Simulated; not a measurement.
The gradient vanishes at this geometry of GeH4, reached from a start meant as GeH4.

```xyz
5

Ge     0.0839     0.1749     0.9416
H      1.3525    -0.4470     0.1884
H      0.0312     1.4187    -0.0652
H     -1.0636    -0.7981    -0.2490
H     -0.5643    -0.5242    -0.8161
```
Charge 0, spin multiplicity 1.

Question: Is this stationary point a minimum or a saddle point for PBE/def2-TZVP, restricted as run? Give the evidence from the Hessian.

Answer: Minimum. Vibrational wavenumbers (cm⁻¹): 365, 612, 637, 717, 894, 1136, 1871, 1886, 3496. The structure is not germane but a side-on complex of GeH2 with H2 (Cs); the highest mode is the H–H stretch. Another start of this set ends 147.3 kJ/mol lower at this level ([GeH4]; Td).
